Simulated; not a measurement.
Consider the formal exchange of groups at the Si–C bond: `C=C[SiH](O)I` + CH₄ → `C[SiH](O)I` + `C=C`.

Program: an electronic-structure code. Geometries: PBE0-D4/def2-TZVP. ΔE: electronic, gas phase. CCSD(T)/CBS is the MP2 limit (def2-TZVPP, def2-QZVPP) plus CCSD(T) − MP2 in def2-TZVPP, frozen cores. This one scheme is used for every species. Functionals use def2-TZVPP. Elements past krypton have def2 core potentials. For I outer-core shells are correlated without core-valence functions, which leaves a few kJ/mol of doubt a bond. One conformer a species, not always the lowest.

Question: Is it downhill or uphill in electronic energy at CCSD(T)/CBS, and by how much? (Best estimate.)

Answer: The calculation gave: Uphill: ΔE = +1.4 kcal/mol.

Question: What do these levels give: PBE0-D4, ωB97M-V, B2PLYP, r2SCAN, MP2/def2-TZVPP, SCS-MP2/def2-TZVPP, CCSD(T)/def2-TZVPP, HF/def2-QZVPP, MP2/def2-QZVPP, HF/CBS(def2), MP2/CBS(def2), CCSD/CBS(def2)? (Estimate.)

Answer: the program gave: PBE0-D4 1.7, ωB97M-V 1.2, B2PLYP 1.6, r2SCAN 1.7, MP2/def2-TZVPP 2.1, SCS-MP2/def2-TZVPP 1.9, CCSD(T)/def2-TZVPP 1.6, HF/def2-QZVPP 0.6, MP2/def2-QZVPP 2.0, HF/CBS(def2) 0.6, MP2/CBS(def2) 2.0, CCSD/CBS(def2) 1.1 kcal/mol.

Largest T1 diagnostic among the species: 0.011.

The D4 term adds +1.0 kcal/mol with B3LYP and +0.6 kcal/mol with PBE0; it sums over pairs of atoms, weighted by their polarisabilities, and B3LYP, whose exchange is more repulsive, gets the larger term. In def2-TZVPP, CCSD(T) changes the Hartree–Fock value by +0.9 kcal/mol (the triples alone add +0.4 kcal/mol) and MP2 changes it by +1.4 kcal/mol.

B3LYP here is the variant with VWN-RPA as its local correlation; programs differ in this.

Wall-clock times of runs on species here (5 to 10 atoms): B97M-V/def2-TZVPP single point (3 runs), 1 to 8.5 s each; CCSD(T)/def2-TZVPP single point (4 runs), 0.55 s to 4.1 min each. They ran on 2 to 4 threads of various AMD EPYC and Arm Neoverse processors (where recorded). Some hosts were shared with other jobs. The program was a development build.
